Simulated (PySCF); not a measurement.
Predicted microwave data (PBE0/pcSseg-1 in PySCF (dipole) on a GFN2-xTB geometry, gas phase) for one isomer of C6H10F2SSi:

```
Rotational constants : A = 1263, B = 686.9, C = 495.4 MHz
Dipole components    : |μa| = 1.85 D, |μb| = 0.60 D, |μc| = 0.66 D
Inertial defect      : -115.55 u·Å²
κ                    : -0.50
```

Question: Which candidate fits, each taken in the one conformer that was computed?
A. `[CH3:1][S:2][Si@@H:3]1[CH2:4][CH2:5][CH:6]=[C:7]([F:8])[C@@H:9]1[F:10]` with C1–S2–Si3–C4 -67°, S2–Si3–C4–C5 -116°, Si3–C4–C5–C6 -50°, C4–C5–C6–C7 58°, C6–C7–C9–F10 67°
B. `S1[C@@H]2[C@H](F)C[SiH2][C@H]1[C@H](F)C2`
C. `[F:1][CH2:2][C@:3]1([SiH2:4][F:5])[CH2:6][CH2:7][C:8](=[S:9])[CH2:10]1` with F1–C2–C3–Si4 53°, C2–C3–Si4–F5 177°, C2–C3–C6–C7 -80°, C3–C6–C7–C8 -23°, C6–C7–C8–S9 -179°, C7–C8–C10–C3 20°
D. `[F:1][CH:2]([F:3])[C@H:4]1[CH2:5][CH2:6][C:7](=[S:8])[CH2:9][SiH2:10]1` with F1–C2–C4–C5 69°, C2–C4–C5–C6 179°, C4–C5–C6–C7 -66°, C5–C6–C7–S8 -99°, C6–C7–C9–Si10 -66°
E. `[CH3:1][C:2]#[C:3][C@@H:4]([F:5])[C@@H:6]([F:7])[SiH2:8][S:9][CH3:10]` with C3–C4–C6–F7 154°, C4–C6–Si8–S9 160°, C6–Si8–S9–C10 60°
F. `[CH:1]#[C:2][C@H:3]([CH2:4][S:5][CH2:6][CH3:7])[SiH:8]([F:9])[F:10]` with C2–C3–C4–S5 -72°, C3–C4–S5–C6 -118°, C4–S5–C6–C7 -76°, C2–C3–Si8–F9 174°

Answer: F. It is C#C[C@H](CSCC)[SiH](F)F, an asymmetric top, point group C1. The candidates at the same level (rigid rotor, commonest isotopes):

| SMILES | A (MHz) | B (MHz) | C (MHz) | μa (D) | μb (D) | μc (D) | Δ (u·Å²) | point group | rotor |
| --- | --- | --- | --- | --- | --- | --- | --- | --- | --- |
| F[C@@H]1C[SiH2][C@@H]2S[C@H]1C[C@H]2F | 1468 | 886.2 | 782.7 | 0.34 | 0.73 | 2.87 | -268.82 | C1 | asymmetric top |
| CC#C[C@@H](F)[C@@H](F)[SiH2]SC | 1390 | 492.4 | 424.3 | 1.77 | 1.01 | 1.53 | -198.70 | C1 | asymmetric top |
| CS[Si@@H]1CCC=C(F)[C@@H]1F | 1767 | 609.0 | 542.4 | 1.31 | 2.92 | 1.28 | -184.12 | C1 | asymmetric top |
| FC(F)[C@H]1CCC(=S)C[SiH2]1 | 1967 | 538.3 | 465.7 | 0.47 | 0.35 | 1.30 | -110.39 | C1 | near-prolate asymmetric top |
| C#C[C@H](CSCC)[SiH](F)F | 1263 | 686.9 | 495.4 | 1.85 | 0.60 | 0.66 | -115.55 | C1 | asymmetric top |
| FC[C@]1([SiH2]F)CCC(=S)C1 | 1444 | 611.9 | 511.4 | 1.27 | 0.92 | 0.07 | -187.79 | C1 | asymmetric top |

`F[C@@H]1C[SiH2][C@@H]2S[C@H]1C[C@H]2F` has C 58 % too high; `CC#C[C@@H](F)[C@@H](F)[SiH2]SC` has B 28 % too low; `FC(F)[C@H]1CCC(=S)C[SiH2]1` has A 56 % too high; `FC[C@]1([SiH2]F)CCC(=S)C1` has A 14 % too high; `CS[Si@@H]1CCC=C(F)[C@@H]1F` has A 40 % too high. No structure here is proved a minimum.

Timing: 6 timed runs behind this (PBE0/pcSseg-1 NMR shielding; inputs of 20 atoms) took 80 s to 2.3 min of wall time each (median 1.8 min), on one thread of Arm Neoverse N1 or Intel Xeon. The hosts were shared with other jobs, which can slow a run.
